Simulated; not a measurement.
Values are calculated unless marked as measured or tabulated.
Ionisation of the hassium ion Hs+, [Rn] 5f14 6d5 7s2, to [Rn] 5f14 6d5 7s1 as the strength of local exchange is varied. Code: a radial shooting solver on a logarithmic mesh with Libxc functionals. Model: Dirac Kohn-Sham, Slater X-alpha exchange (alpha = 2/3 is LDA exchange), no correlation, spin-unpolarised, spherical densities, finite nucleus; open shells fill j = l - 1/2 first; Fermi nuclear charge, rms radius 5.97 fm (estimated from 0.836 A^(1/3) + 0.57 fm).

| alpha | E(Hs+) (hartree) | exchange (hartree) | IE (eV) | -e of the level emptied (eV) | <r> of it (bohr) |
|---|---|---|---|---|---|
| 0.621 | -42786.2483 | -576.7974 | 18.070 | 14.087 (7s1/2) | 2.666 |
| 0.654 | -42816.9108 | -607.9020 | 18.393 | 14.392 (7s1/2) | 2.651 |
| 0.667 | -42828.9963 | -620.1679 | 18.521 | 14.514 (7s1/2) | 2.645 |
| 0.982 | -43122.9210 | -919.5448 | 21.762 | 17.611 (7s1/2) | 2.505 |
| 1.039 | -43176.3298 | -974.1619 | 22.376 | 18.203 (7s1/2) | 2.481 |
| 1.04 | -43177.2675 | -975.1213 | 22.387 | 18.213 (7s1/2) | 2.480 |

NIST Atomic Spectra Database: 18.2 +/- 0.5 eV (semi-empirical). The Delta-SCF value meets it near alpha = 0.63. Spin polarisation and multiplet splitting are left out, so open shells lie too high by an amount that depends on their filling.

Beside tabulated values, note that spin-unpolarised runs miss the spin-polarisation part of the exchange energy of open shells.

Run times: 12 timed runs behind this took 0.15 s of wall time each, on one thread (processor not recorded).
